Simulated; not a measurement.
`B[CH](B)[AlH2]` + `OC=S` → `[AlH2][O]C=S` + `BCB` at 700 K and 1 bar (ligand exchange at the Al–C bond).

Computed with an electronic-structure code on PBE0-D4/def2-TZVP structures; ΔE is electronic, products minus reactants. CCSD(T)/CBS adds triple-zeta CCSD(T) − MP2 to the extrapolated MP2 energy (def2 sets, frozen cores). This one scheme is used for every species. Each species was taken in one conformer, which may not be the lowest. Close contacts that the SMILES don't draw, and that count in the energies: H···Al 2.01 Å in `B[CH](B)[AlH2]`.

| species | CCSD(T)/CBS energy (Eh) | H − E (kJ/mol) | S (J/(mol·K)) |
| --- | --- | --- | --- |
| `B[CH](B)[AlH2]` | -333.84027 | 270.1 | 436.2 |
| `OC=S` | -512.17609 | 119.7 | 313.4 |
| `[AlH2][O]C=S` | -754.82851 | 150.6 | 411.0 |
| `BCB` | -91.21084 | 235.7 | 370.5 |

H − E and S are ideal-gas, rigid-rotor, harmonic terms from PBE0-D4/def2-TZVP, for one conformer and one mirror image of each species. 1 Eh = 2625.50 kJ/mol, R = 8.31446 J/(mol·K).

Problem. By hand: ΔE, ΔH, ΔS and ΔG.

Solution. ΔE = (-754.82851) + (-91.21084) − (-333.84027) − (-512.17609) = -0.02299 Eh = -60.4 kJ/mol. Δ(H − E) = 150.6 + 235.7 − 270.1 − 119.7 = -3.5, so ΔH = -63.9 kJ/mol. ΔS = 411.0 + 370.5 − 436.2 − 313.4 = 31.9 J/(mol·K). ΔG = -63.9 − 700 × (31.9)/1000 = -86.2 kJ/mol.

Problem. By hand: the equilibrium constant, and the temperature at which ΔG would vanish if ΔH and ΔS stayed fixed.

Solution. log₁₀ K = −ΔG/(RT ln 10) = 6.4. ΔH and −TΔS have one sign here, so there is no such temperature.

TΔS isn't small against ΔH here. A doubt of 5 kJ/mol in ΔE shifts log₁₀ K by 0.4 here. Other conformers and mirror images would add mixing entropy, several J/(mol·K) or more a flexible species. These are equilibria of isolated gas molecules and say nothing of rates. Largest T1 diagnostic: 0.018 (customary marks: 0.02 for closed shells, 0.045 for open ones).

Wall-clock times of runs on species here (5 to 11 atoms): PBE0-D4/def2-TZVP relaxation (4 runs), 11 to 44 s each; PBE0-D4/def2-TZVP vibrational analysis (4 runs), 22 s to 3 min each. They ran on 2 threads of various AMD EPYC, Arm Neoverse and Intel Xeon processors. The hosts were shared with other jobs. The program was a development build.
